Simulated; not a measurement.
Reaction (formal exchange of groups at the Se–In bond): `C[Se][InH][Cl]` + `CO[SiH2]F` → `CO[SiH](F)[Se]C` + `[Cl][InH2]`

Calculated with an electronic-structure code (gas phase, PBE0-D4/def2-TZVP geometries, no zero-point term in ΔE). CBS: MP2 limit from def2 TZ/QZ plus the TZ coupled-cluster correction, frozen cores. DFT in def2-TZVPP. def2 core potentials past Kr. For In, Se outer-core shells are correlated without core-valence functions, which leaves a few kJ/mol of doubt a bond. Scalar relativity is left out up to krypton. One conformer a species, not always the lowest.

Task: Is it downhill or uphill in electronic energy at CCSD(T)/CBS, and by how much? (Estimate.)

Result: the program gave: Uphill: ΔE = +54.2 kJ/mol.

Task: What do these levels give: ωB97X-V, B2PLYP, PBE, PBE0, HF/def2-TZVPP, MP2/def2-TZVPP, CCSD/def2-TZVPP, HF/def2-QZVPP, SCS-MP2/def2-QZVPP, HF/CBS(def2), MP2/CBS(def2), CCSD/CBS(def2)? (An estimate is asked.)

Result: Computed: ωB97X-V 45.8, B2PLYP 54.8, PBE 47.1, PBE0 47.2, HF/def2-TZVPP 58.3, MP2/def2-TZVPP 55.1, CCSD/def2-TZVPP 51.4, HF/def2-QZVPP 58.1, SCS-MP2/def2-QZVPP 56.8, HF/CBS(def2) 58.1, MP2/CBS(def2) 58.0, CCSD/CBS(def2) 54.3 kJ/mol.

Largest T1 diagnostic among the species: 0.014.

In def2-TZVPP, CCSD(T) changes the Hartree–Fock value by −7.1 kJ/mol (the triples alone add −0.1 kJ/mol) and MP2 changes it by −3.3 kJ/mol. The D4 term adds −4.0 kJ/mol with B3LYP and −2.2 kJ/mol with PBE0; it sums over pairs of atoms, weighted by their polarisabilities, and B3LYP, whose exchange is more repulsive, gets the larger term.

B3LYP here is the variant with VWN-RPA as its local correlation; programs differ in this.

Wall times of runs on species here (4 to 13 atoms): PBE0-D4/def2-TZVPP single point (4 runs), 0.8 to 4.2 s each on 2 to 4 threads, plus one NVIDIA H100 GPU for one of the runs; PBE0-D4/def2-TZVP vibrational analysis (3 runs), 5.5 s to 2.7 min each on 2 to 4 threads. They ran on AMD EPYC 7R13 or Arm Neoverse V1 (where recorded). Some hosts and some GPUs were shared with other jobs. The program was a development build.
